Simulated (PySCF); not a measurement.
Predicted microwave data (PySCF 2.14.0, PBE0-D3(BJ)/def2-SVP geometry optimisation, gas phase) for one isomer of C4H7NSi:

| Quantity | Value |
| --- | --- |
| Rotational constants | A = 4770, B = 1756, C = 1490 MHz |
| Dipole components | \|μa\| = 3.53 D, \|μb\| = 1.03 D, \|μc\| = 0.84 D |
| Inertial defect | -54.51 u·Å² |
| κ | -0.84 |

Question: Which candidate fits, each taken in the one conformer that was computed?
A. `[CH2:1]=[N:2][SiH2:3][C:4]#[C:5][CH3:6]` with C1–N2–Si3–C4 0°
B. `[N:1]#[C:2][CH:3]1[CH2:4][SiH2:5][CH2:6]1` with C2–C3–C4–Si5 148°, C3–C4–Si5–C6 -19°, C4–Si5–C6–C3 19°, C2–C3–C6–Si5 -148°
C. `[CH2:1]=[C:2]([CH3:3])[SiH2:4][C:5]#[N:6]` with C1–C2–Si4–C5 125°
D. `N#CC1([SiH3])CC1`

Answer: C. It is C=C(C)[SiH2]C#N, an asymmetric top, point group C1. The candidates at the same level (rigid rotor, commonest isotopes):

| SMILES | A (MHz) | B (MHz) | C (MHz) | μa (D) | μb (D) | μc (D) | Δ (u·Å²) | point group | rotor |
| --- | --- | --- | --- | --- | --- | --- | --- | --- | --- |
| N#CC1C[SiH2]C1 | 8367 | 1708 | 1527 | 3.76 | 0.00 | 0.74 | -25.31 | Cs | near-prolate asymmetric top |
| C=N[SiH2]C#CC | 5835 | 1389 | 1145 | 2.61 | 1.59 | 0.00 | -9.17 | near Cs | asymmetric top |
| C=C(C)[SiH2]C#N | 4770 | 1756 | 1490 | 3.53 | 1.03 | 0.84 | -54.51 | C1 | asymmetric top |
| N#CC1([SiH3])CC1 | 3579 | 2610 | 1746 | 3.14 | 2.52 | 0.00 | -45.39 | Cs | asymmetric top |

`N#CC1([SiH3])CC1` has B 49 % too high; `C=N[SiH2]C#CC` has C 23 % too low; `N#CC1C[SiH2]C1` has A 75 % too high. No structure here is proved a minimum.

Run times: 4 timed runs behind this (PBE0-D3(BJ)/def2-SVP geometry optimisation; inputs of 13 atoms) took 39 to 90 s of wall time each, on one thread of various Arm Neoverse processors. The hosts were shared with other jobs.
